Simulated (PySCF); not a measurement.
## Ga(OEt2)Et3: computed shieldings and shifts

Ga(OEt2)Et3, C10H25GaO, point group C1.

Geometry:
| atom | x (Å) | y (Å) | z (Å) |
| --- | --- | --- | --- |
| Ga1 | 0.027 | 0.320 | -1.008 |
| O2 | 0.001 | 0.470 | 1.166 |
| C3 | 1.161 | 0.705 | 1.957 |
| C4 | 1.851 | -0.574 | 2.372 |
| C5 | -1.265 | 0.608 | 1.798 |
| C6 | -1.598 | -0.524 | 2.743 |
| H7 | 0.868 | 1.310 | 2.833 |
| H8 | 1.837 | 1.320 | 1.345 |
| H9 | 1.222 | -1.190 | 3.030 |
| H10 | 2.113 | -1.173 | 1.488 |
| H11 | 2.782 | -0.337 | 2.911 |
| H12 | -1.299 | 1.585 | 2.314 |
| H13 | -1.993 | 0.650 | 0.975 |
| H14 | -0.927 | -0.548 | 3.614 |
| H15 | -2.624 | -0.399 | 3.119 |
| H16 | -1.536 | -1.492 | 2.224 |
| C17 | 2.002 | 0.385 | -1.314 |
| C18 | 2.334 | 0.094 | -2.778 |
| H19 | 2.520 | -0.345 | -0.668 |
| H20 | 2.398 | 1.378 | -1.035 |
| H21 | 3.418 | 0.128 | -2.989 |
| H22 | 1.981 | -0.905 | -3.085 |
| H23 | 1.857 | 0.820 | -3.458 |
| C24 | -1.039 | 1.951 | -1.461 |
| C25 | -2.516 | 1.717 | -1.769 |
| H26 | -0.547 | 2.420 | -2.333 |
| H27 | -0.926 | 2.689 | -0.646 |
| H28 | -3.051 | 2.641 | -2.050 |
| H29 | -2.650 | 1.004 | -2.599 |
| H30 | -3.059 | 1.288 | -0.910 |
| C31 | -0.873 | -1.459 | -1.144 |
| C32 | -0.082 | -2.622 | -0.554 |
| H33 | -1.065 | -1.640 | -2.217 |
| H34 | -1.877 | -1.401 | -0.687 |
| H35 | -0.589 | -3.596 | -0.670 |
| H36 | 0.909 | -2.719 | -1.027 |
| H37 | 0.101 | -2.483 | 0.525 |

GIAO calculations in PySCF 2.14.0 with density-fitted response routines on the PBE0-D3(BJ)/def2-SVP structure: isolated species, non-relativistic, equivalent atoms averaged; basis pcSseg-1 (pcSseg-2 on Ga).

**Question.** Give the isotropic shieldings (ppm) with B3LYP, PBE, PBE0.

**Answer.** 
```csv
atoms,environment,B3LYP,PBE,PBE0
Ga1,"Ga bonded to 3 C, O",1251,1201,1284
O2,"oxygen bonded to 2 C, Ga",275.3,265.3,283.2
C3/C5,"carbon bonded to C, O, 2 H",107.1,106.3,113.6
C4/C6,"carbon bonded to C, 3 H",159.8,160.5,165.6
C18/C25/C32,"carbon bonded to C, 3 H",165.9,166.7,171.8
C17/C24/C31,"carbon bonded to C, Ga, 2 H",174.6,174.4,181.5
H7/H8/H12/H13,"hydrogen on a carbon bonded to C, O",27.79,27.48,27.70
H9/H10/H11/H14/H15/H16,hydrogen on a carbon bonded to C,30.08,29.92,29.99
H21/H22/H23/H28/H29/H30/H35/H36/H37,hydrogen on a carbon bonded to C,30.22,30.01,30.14
H19/H20/H26/H27/H33/H34,"hydrogen on a carbon bonded to C, Ga",31.10,30.76,31.02
HOMO–LUMO gap (eV),–,6.63,5.14,7.15
```

**Question.** And the chemical shifts, against references computed in the same way?

**Answer.** 
| atoms | nucleus, reference | B3LYP | PBE | PBE0 |
| --- | --- | --- | --- | --- |
| Ga1 | 71Ga, [Ga(H2O)6]3+ | 548 | 547 | 533 |
| O2 | 17O, H2O | 58.7 | 69.3 | 51.3 |
| C3/C5 | 13C, TMS | 72.2 | 73.8 | 70.8 |
| C4/C6 | 13C, TMS | 19.4 | 19.5 | 18.8 |
| C18/C25/C32 | 13C, TMS | 13.4 | 13.3 | 12.7 |
| C17/C24/C31 | 13C, TMS | 4.7 | 5.6 | 2.9 |
| H7/H8/H12/H13 | 1H, TMS | 3.59 | 3.72 | 3.56 |
| H9/H10/H11/H14/H15/H16 | 1H, TMS | 1.30 | 1.28 | 1.28 |
| H21/H22/H23/H28/H29/H30/H35/H36/H37 | 1H, TMS | 1.17 | 1.19 | 1.13 |
| H19/H20/H26/H27/H33/H34 | 1H, TMS | 0.29 | 0.43 | 0.24 |

**Question.** Which part of the shielding of Ga1 depends on the functional?

**Answer.** Diamagnetic: B3LYP 2649, PBE 2650, PBE0 2649 ppm; paramagnetic: B3LYP -1398, PBE -1449, PBE0 -1366 ppm. The diamagnetic part, set mainly by inner electrons, hardly moves; the paramagnetic part goes with low-lying magnetically allowed excitations and carries the spread.

Relativistic effects, spin–orbit coupling among them, are left out; they matter for Ga and for the light atoms bonded to it. Experimental scales use liquid or dissolved standards, which lie at an offset from isolated H2O (liquid H2O: subtract about 36 ppm).

Wall time of the runs with 37 atoms in the input: B3LYP/pcSseg-1 Ga:pcSseg-2 NMR shielding, 1.9 min; PBE/pcSseg-1 Ga:pcSseg-2 NMR shielding, 2.3 min; PBE0/pcSseg-1 Ga:pcSseg-2 NMR shielding, 3.1 min. They ran on 2 threads of Intel Xeon Platinum 8375C. This isn't a like-for-like benchmark. The hosts were shared with other jobs.
